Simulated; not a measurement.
Reaction (isomerisation): `N=C[SiH2][GeH2][F]` → `N[Si]1(F)[CH2][GeH2]1`

Gas-phase electronic energies from the program, PBE0-D4/def2-TZVP geometries. CCSD(T)/CBS is the MP2 limit (def2-TZVPP, def2-QZVPP) plus CCSD(T) − MP2 in def2-TZVPP, frozen cores. DFT in def2-TZVPP. For Ge outer-core shells are correlated without core-valence functions, which leaves a few kJ/mol of doubt a bond. Scalar relativity is left out up to krypton. Each species was taken in one conformer, which may not be the lowest.

`N=C[SiH2][GeH2][F]`:

Z-matrix (Å, degrees):
```
Si
C 1 1.900
Ge 1 2.389 2 108.4
H 1 1.488 2 110.7 3 120.3
H 1 1.488 2 110.1 3 -120.0
N 2 1.267 1 127.1 3 25.9
H 2 1.098 1 116.8 3 -155.1
F 3 1.761 1 103.9 2 -39.6
H 3 1.538 1 116.2 2 -154.9
H 3 1.538 1 114.6 2 74.3
H 6 1.023 2 112.5 1 -1.1
```

`N[Si]1(F)[CH2][GeH2]1`:

```xyz
11

N     2.004   -0.149    0.058
Si    0.445    0.056    0.682
F     0.390    0.429    2.238
C    -0.756    0.964   -0.371
Ge   -1.335   -1.011   -0.260
H     2.566    0.643   -0.211
H     2.564   -0.953    0.284
H    -1.469    1.631    0.110
H    -0.461    1.319   -1.355
H    -1.252   -1.754   -1.597
H    -2.696   -1.175    0.421
```

```csv
level,ΔE (kJ/mol),difference from CCSD(T)/CBS
LDA (SPW92),-203.1,-24.7
BLYP-D4,-142.0,36.4
B97M-V,-175.3,3.1
ωB97X-V,-165.0,13.4
BLYP,-139.9,38.5
BHLYP,-164.5,13.9
MP2/def2-SVP,-134.0,44.4
CCSD/def2-SVP,-113.2,65.2
HF/def2-TZVPP,-139.4,39.0
CCSD/def2-TZVPP,-165.5,12.9
CCSD(T)/CBS,-178.4,0
```

Largest T1 diagnostic among the species: 0.013.

From PBE to PBE0 (25 % exact exchange), in def2-TZVPP and without D4, ΔE moves by −13.4 kJ/mol. At CCSD(T), def2-SVP lies +67.9 kJ/mol from the extrapolated value and def2-TZVPP +13.2 kJ/mol.

CCSD(T)/CBS has its own doubt, a few kJ/mol and more with outer-core shells, so smaller differences from it don't rank the levels.

Wall times of runs on species here (11 atoms): BLYP-D4/def2-TZVPP single point (2 runs), 1.4 to 2.9 s each; wB97X-V/def2-TZVPP single point (2 runs), 5 to 12 s each; B97M-V/def2-TZVPP single point (2 runs), 4.8 to 12 s each; MP2/def2-QZVPP single point (2 runs), 21 to 35 s each; PBE0-D4/def2-TZVP relaxation (2 runs), 28 to 54 s each; CCSD(T)/def2-TZVPP single point (2 runs), 70 s to 6 min each. They ran on 4 threads of Arm Neoverse V1 or Intel Xeon 6975P-C. The hosts were shared, and the program was a development build.
